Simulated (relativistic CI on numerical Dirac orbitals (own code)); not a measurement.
## Inner-shell lines of Co¹⁰⁺

Computed by Dirac-Coulomb-Breit CI, separate exchange-only KLI orbitals for each configuration, model QED (radiative potential, 1s self-energy scaled to tabulated hydrogen-like ionisation energies), valence Slater integrals scaled by 0.85 (own radial code, finite nucleus).

CI space (outside the closed core 1s2 2p6): 2s2 3s2 3p5, 2s 3s2 3p6, 2s 3s2 3p5 4p, 2s2 3s 3p6, 2s 3s 3p6 4p. Levels of other configurations are missing.

The table holds the strongest lines. The upper levels have an inner-shell vacancy. Auger decay, open to those above the ionisation limit, is not computed, and radiative decays to configurations outside the model are missing too. Absolute energies can be off by a few tenths of a per cent, so close lines can change order. LS names give the leading component, which can be well under half, for lower levels too. Brackets number the levels in order of energy.

| λ (Å) | Upper | Lower | A (s⁻¹) | gA (s⁻¹) |
| --- | --- | --- | --- | --- |
| 13.6435 | 2s 3s2 3p6 2S_1/2 [4] | 2s2 3s2 3p5 2P°_1/2 [2] | 3.10e+12 | 6.20e+12 |
| 13.6071 | 2s 3s2 3p6 2S_1/2 [4] | 2s2 3s2 3p5 2P°_3/2 [1] | 5.88e+12 | 1.18e+13 |
| 11.513 | 2s 3s 3p6 4p 4P°_3/2 [24] | 2s2 3s 3p6 2S_1/2 [3] | 9.08e+10 | 3.63e+11 |
| 11.4981 | 2s 3s 3p6 4p 2P°_3/2 [26] | 2s2 3s 3p6 2S_1/2 [3] | 1.04e+12 | 4.17e+12 |
| 11.4963 | 2s 3s 3p6 4p 2P°_1/2 [27] | 2s2 3s 3p6 2S_1/2 [3] | 1.11e+12 | 2.21e+12 |
| 11.4904 | 2s 3s2 3p5 4p 4D_5/2 [6] | 2s2 3s2 3p5 2P°_3/2 [1] | 2.76e+11 | 1.66e+12 |
| 11.4889 | 2s 3s2 3p5 4p 2S_1/2 [7] | 2s2 3s2 3p5 2P°_3/2 [1] | 1.21e+12 | 2.41e+12 |
| 11.4807 | 2s 3s2 3p5 4p 2P_1/2 [16] | 2s2 3s2 3p5 2P°_1/2 [2] | 2.32e+11 | 4.65e+11 |
| 11.4777 | 2s 3s2 3p5 4p 2D_5/2 [10] | 2s2 3s2 3p5 2P°_3/2 [1] | 1.09e+12 | 6.54e+12 |
| 11.4766 | 2s 3s2 3p5 4p 2D_3/2 [18] | 2s2 3s2 3p5 2P°_1/2 [2] | 9.49e+11 | 3.80e+12 |
| 11.4743 | 2s 3s2 3p5 4p 2P_3/2 [12] | 2s2 3s2 3p5 2P°_3/2 [1] | 8.02e+11 | 3.21e+12 |
| 11.4719 | 2s 3s2 3p5 4p 4P_5/2 [13] | 2s2 3s2 3p5 2P°_3/2 [1] | 1.78e+11 | 1.07e+12 |
| 11.4677 | 2s 3s2 3p5 4p 2D_3/2 [14] | 2s2 3s2 3p5 2P°_3/2 [1] | 6.58e+11 | 2.63e+12 |
| 11.4659 | 2s 3s2 3p5 4p 2P_1/2 [20] | 2s2 3s2 3p5 2P°_1/2 [2] | 1.05e+12 | 2.10e+12 |
| 11.4641 | 2s 3s2 3p5 4p 2P_3/2 [21] | 2s2 3s2 3p5 2P°_1/2 [2] | 4.75e+11 | 1.90e+12 |
| 11.447 | 2s 3s 3p6 4p 2P°_1/2 [28] | 2s2 3s 3p6 2S_1/2 [3] | 3.98e+11 | 7.96e+11 |
| 11.4392 | 2s 3s 3p6 4p 2P°_3/2 [29] | 2s2 3s 3p6 2S_1/2 [3] | 3.90e+11 | 1.56e+12 |
| 11.4384 | 2s 3s2 3p5 4p 2P_3/2 [21] | 2s2 3s2 3p5 2P°_3/2 [1] | 1.18e+11 | 4.71e+11 |
| 11.4299 | 2s 3s2 3p5 4p 2S_1/2 [22] | 2s2 3s2 3p5 2P°_1/2 [2] | 2.04e+11 | 4.07e+11 |
| 11.4044 | 2s 3s2 3p5 4p 2S_1/2 [22] | 2s2 3s2 3p5 2P°_3/2 [1] | 1.73e+11 | 3.45e+11 |

The run behind this took 0.18 s (wall time) on one thread (processor not recorded).
